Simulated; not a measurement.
The input:
Input:
```yaml
crystal:
  periodic: [false, false, false]
  atoms:
    - {symbol: B, position_ang: [-0.00000000, -0.00000000, -0.84064362]}
    - {symbol: N, position_ang: [0.00000000, 0.00000000, 0.40129173]}
    - {symbol: H, position_ang: [0.00000000, 0.00000000, 1.39417598]}
basis:
  gaussian:
    orbitals: 6-31G*
magnetization: {spin_polarized: true, initial_magnetization: 1}
correlation: {method: ccsd}
scf: {lower_state_search: off}
```

Task: What does this run give for the MP2 correlation energy, T1 diagnostic, SCF-reference <S^2>, number of basis functions?

Result: 
```yaml
MP2 correlation energy: -0.2151 Eh
T1 diagnostic: 0.031
SCF-reference <S^2>: 0.852
number_of_basis_functions: 32
```
